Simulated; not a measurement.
Ru III, configuration [Kr] 4d4 5s2 (not the ground configuration).

All-electron calculation, scalar-relativistic Kohn-Sham, PBEsol, spin-polarised, spherical densities, finite nucleus; open shells are filled with parallel spins first (spin-orbit coupling, left out, can overturn this in heavy ions); Fermi nuclear charge, rms radius 4.4809 fm. Program: a radial shooting solver on a logarithmic mesh with Libxc functionals.

Energy parts (hartree):
part                        energy
total                  -4527.03223
kinetic                 4681.06303
electron-nucleus      -10878.58072
Hartree                 1800.55845
exchange-correlation    -130.07300

Orbitals (lengths in bohr, moments of r in powers of bohr; <r^-3> diverges for s and p1/2):
orbital  occ.  eigenvalue (hartree)      <r>     <r^2>      <r^4>  <r^-3>
1s up       1             -806.7817  0.03345  0.001511  5.918e-06       -
1s down     1             -806.7817  0.03345  0.001511  5.918e-06       -
2s up       1             -116.9886   0.1457   0.02504   0.001078       -
2s down     1             -116.9639   0.1457   0.02503   0.001078       -
2p up       3             -104.9144   0.1270   0.01970  0.0007717    2997
2p down     3             -104.8955   0.1270   0.01970  0.0007714    2998
3s up       1             -21.51259   0.4029    0.1859    0.05329       -
3s down     1             -21.49835   0.4029    0.1858    0.05318       -
3p up       3             -17.54735   0.4032    0.1891    0.05797   514.8
3p down     3             -17.53133   0.4031    0.1889    0.05779   514.6
3d up       5             -11.16605   0.3842    0.1768    0.05966   69.42
3d down     5             -11.14234   0.3840    0.1765    0.05929   69.40
4s up       1              -3.92114    1.007     1.147      1.964       -
4s down     1              -3.80620    1.004     1.140      1.944       -
4p up       3              -2.80164    1.102     1.386      2.975   82.38
4p down     3              -2.68079    1.100     1.382      2.981   83.50
4d up       4              -1.19124    1.414     2.352      9.740   7.085
4d down     0              -1.07241    1.441     2.463      11.07   6.974
5s up       1              -0.83987    2.541     7.247      76.93       -
5s down     1              -0.79181    2.632     7.763      88.40       -

The highest occupied level is 5s down at -21.546 eV. The configuration is held as typed, so some empty levels lie below it. The electron density at the nucleus is 1.124e+05 e/bohr^3 (large components only).

The run behind this took 0.19 s of wall time on one thread (processor not recorded).
